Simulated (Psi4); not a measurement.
Approach curve of the dimer F6Se ··· HCl (SMILES F[Se](F)(F)(F)(F)F and Cl). Monomers: optimised at B3LYP-D3(BJ) (def2-TZVP), held rigid. Orientation: lowest of the rigid-body minima from ten starts at GFN2-xTB. The monomers approach along the line of their centres of mass (distance R); nothing else relaxes.

Methods: PBE/def2-TZVP, counterpoise-corrected (Psi4); PBE-D3(BJ)/def2-TZVP, counterpoise-corrected (Psi4); B3LYP-D3(BJ)/def2-TZVP, counterpoise-corrected (Psi4); wB97X-D/def2-TZVP, counterpoise-corrected (Psi4).

Interaction energies in kcal/mol; the last columns give the difference from wB97X-D:

| R / Å | PBE/def2-TZVP | PBE-D3(BJ)/def2-TZVP | B3LYP-D3(BJ)/def2-TZVP | wB97X-D/def2-TZVP | PBE/def2-TZVP − wB97X-D/def2-TZVP | PBE-D3(BJ)/def2-TZVP − wB97X-D/def2-TZVP | B3LYP-D3(BJ)/def2-TZVP − wB97X-D/def2-TZVP |
|---|---|---|---|---|---|---|---|
| 3.29 | 11.26 | 9.75 | 9.70 | 11.48 | -0.22 | -1.72 | -1.77 |
| 3.50 | 5.16 | 3.81 | 3.58 | 5.25 | -0.09 | -1.45 | -1.67 |
| 3.67 | 2.58 | 1.35 | 1.14 | 2.61 | -0.03 | -1.26 | -1.48 |
| 3.88 | 0.96 | -0.10 | -0.24 | 0.90 | 0.06 | -1.01 | -1.14 |
| 4.07 | 0.29 | -0.62 | -0.67 | 0.14 | 0.15 | -0.77 | -0.81 |
| 4.33 | -0.05 | -0.78 | -0.73 | -0.30 | 0.25 | -0.48 | -0.43 |
| 4.68 | -0.13 | -0.64 | -0.54 | -0.43 | 0.29 | -0.22 | -0.12 |
| 5.20 | -0.07 | -0.36 | -0.30 | -0.31 | 0.24 | -0.05 | 0.01 |
| 5.87 | -0.01 | -0.15 | -0.16 | -0.15 | 0.14 | -0.01 | -0.01 |
| 6.89 | 0.00 | -0.05 | -0.06 | -0.06 | 0.06 | 0.00 | -0.01 |
| 8.18 | 0.00 | -0.02 | -0.02 | -0.02 | 0.02 | 0.00 | 0.00 |

PBE/def2-TZVP is furthest from wB97X-D/def2-TZVP at 4.68 (0.29 kcal/mol, above); its mean absolute difference over the points is 0.14 kcal/mol.

PBE-D3(BJ)/def2-TZVP is furthest from wB97X-D/def2-TZVP at 3.29 (-1.72 kcal/mol, below); its mean absolute difference over the points is 0.63 kcal/mol.

B3LYP-D3(BJ)/def2-TZVP is furthest from wB97X-D/def2-TZVP at 3.29 (-1.77 kcal/mol, below); its mean absolute difference over the points is 0.68 kcal/mol.
